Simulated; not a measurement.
## Abstraction of H: C2H4Ge + C3H8N → GeH3(CC) + C3H9N

Gas-phase species: C2H4Ge `C#[C][GeH3]`, singlet; C3H8N `CC[N]C`, doublet; GeH3(CC), doublet; C3H9N (ethylmethylamine) `CCNC`, singlet. A radical takes H: the energy is the difference in strength between the C–H bond broken and the N–H bond made.

Shapes, held fixed at every level: PBE0-D4/def2-TZVP. Flexible molecules stand in one conformer, not always the lowest. Programs: an electronic-structure code. The zero-point and thermal change to 298 K, harmonic and unscaled (PBE0-D4/def2-TZVP), is +9.0 kJ/mol.

```
                level                    kind  ΔH(298 K) (kJ/mol) core time (sum over the molecules)
          HF/def2-SVP            Hartree–Fock              +142.9                                  –
        HF/def2-TZVPP            Hartree–Fock              +152.6                                  –
    PBE-D4/def2-TZVPP                     GGA              +171.1                               36 s
 r2SCAN-D4/def2-TZVPP                meta-GGA              +170.9                               69 s
   PBE0-D4/def2-TZVPP           global hybrid              +170.9                               43 s
r2SCAN0-D4/def2-TZVPP           global hybrid              +170.1                               77 s
   wB97M-V/def2-TZVPP  range-separated hybrid              +175.4                            2.9 min
    B2PLYP/def2-TZVPP           double hybrid              +172.8                               68 s
```

B2PLYP/def2-TZVPP gives ΔH(298 K) = +172.8 kJ/mol; the levels span +142.9 to +175.4. The median of the levels is +170.9. No measured value is set beside it here. Spin contamination: GeH3(CC) (⟨S²⟩ up to 1.14). Open shells run unrestricted. Relativity is left out for Ge. Outer-core shells of Ge are correlated, in sets that cover them unevenly. Core time is wall time times threads, on shared x86 and Arm servers, and rough.

Cost: 36 timed runs behind this (inputs of 6 to 13 atoms) took 1.6 s to 2 min of wall time each (median 4.9 s), on 2 to 4 threads of Intel Xeon Platinum 8559C (where recorded). Of these: PBE-D4/def2-TZVPP single point (4 runs), 1.6 to 5.5 s each; r2SCAN-D4/def2-TZVPP single point (4 runs), 2.7 to 9 s each; r2SCAN0-D4/def2-TZVPP single point (4 runs), 2.6 to 12 s each; PBE0-D4/def2-TZVP vibrational analysis (4 runs), 73 s to 2 min each. This isn't a like-for-like benchmark. Some hosts were shared, so the times are rough. The program was a development build.
